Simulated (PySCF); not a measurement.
²⁹Si chemical shifts

Level of theory: GFN2-xTB structure, NMR shieldings at PBE0/pcSseg-1/GIAO, in PySCF 2.14 (rapidly exchanging positions averaged, relativity neglected, gas phase, one conformer).

Shieldings were converted by a linear fit to measured shifts: ²⁹Si (scatter 8.9 ppm rms, 25.8 ppm with the 6 outliers that the fit left out vs TMS, solution or neat liquid). Occasional misses reach two or three times the rms, and more in compound classes unlike the fitted ones.

Give the ²⁹Si shifts of `CS[C@@H]1C[Si@@H]([SiH3])[SiH2]1`, `C=C(C)[SiH2][SiH2]S[SiH3]`, `CS[Si@@H]([SiH3])NC1CCC1`, `C=CC[SiH2][SiH2]S[SiH3]`, `CC(=S)[C@@H]([SiH3])[SiH2][SiH3]`, `CC(=S)C[SiH]([SiH3])[SiH3]`.

Results:


```
                                                          compound                                              environment  δ (ppm)
          [CH3:1][S:2][C@@H:3]1[CH2:4][Si@@H:5]([SiH3:6])[SiH2:7]1  Si7: silicon bonded to C, Si, 2 H, in a 4-membered ring    -44.3
          [CH3:1][S:2][C@@H:3]1[CH2:4][Si@@H:5]([SiH3:6])[SiH2:7]1  Si5: silicon bonded to C, 2 Si, H, in a 4-membered ring    -67.3
          [CH3:1][S:2][C@@H:3]1[CH2:4][Si@@H:5]([SiH3:6])[SiH2:7]1                           Si6: silicon bonded to Si, 3 H   -100.2
               [CH2:1]=[C:2]([CH3:3])[SiH2:4][SiH2:5][S:6][SiH3:7]                            Si7: silicon bonded to S, 3 H    -54.4
               [CH2:1]=[C:2]([CH3:3])[SiH2:4][SiH2:5][S:6][SiH3:7]                        Si5: silicon bonded to S, Si, 2 H    -54.6
               [CH2:1]=[C:2]([CH3:3])[SiH2:4][SiH2:5][S:6][SiH3:7]                        Si4: silicon bonded to C, Si, 2 H    -67.6
[CH3:1][S:2][Si@@H:3]([SiH3:4])[NH:5][CH:6]1[CH2:7][CH2:8][CH2:9]1                       Si3: silicon bonded to N, S, Si, H    -16.9
[CH3:1][S:2][Si@@H:3]([SiH3:4])[NH:5][CH:6]1[CH2:7][CH2:8][CH2:9]1                           Si4: silicon bonded to Si, 3 H   -111.4
                [CH2:1]=[CH:2][CH2:3][SiH2:4][SiH2:5][S:6][SiH3:7]                        Si5: silicon bonded to S, Si, 2 H    -52.8
                [CH2:1]=[CH:2][CH2:3][SiH2:4][SiH2:5][S:6][SiH3:7]                            Si7: silicon bonded to S, 3 H    -54.0
                [CH2:1]=[CH:2][CH2:3][SiH2:4][SiH2:5][S:6][SiH3:7]                        Si4: silicon bonded to C, Si, 2 H    -73.0
            [CH3:1][C:2](=[S:3])[C@@H:4]([SiH3:5])[SiH2:6][SiH3:7]                        Si6: silicon bonded to C, Si, 2 H    -39.3
            [CH3:1][C:2](=[S:3])[C@@H:4]([SiH3:5])[SiH2:6][SiH3:7]                            Si5: silicon bonded to C, 3 H    -63.3
            [CH3:1][C:2](=[S:3])[C@@H:4]([SiH3:5])[SiH2:6][SiH3:7]                           Si7: silicon bonded to Si, 3 H   -103.5
              [CH3:1][C:2](=[S:3])[CH2:4][SiH:5]([SiH3:6])[SiH3:7]                        Si5: silicon bonded to C, 2 Si, H    -55.4
              [CH3:1][C:2](=[S:3])[CH2:4][SiH:5]([SiH3:6])[SiH3:7]                    Si6/7: silicon bonded to Si, 3 H (×2)   -101.1
```

Cost: 6 timed runs behind this (PBE0/pcSseg-1 NMR shielding; inputs of 19 to 24 atoms) needed 79 s to 2.4 min of wall time each (median 90 s), on one thread of Arm Neoverse N1. The hosts were shared with other jobs, which can slow a run.
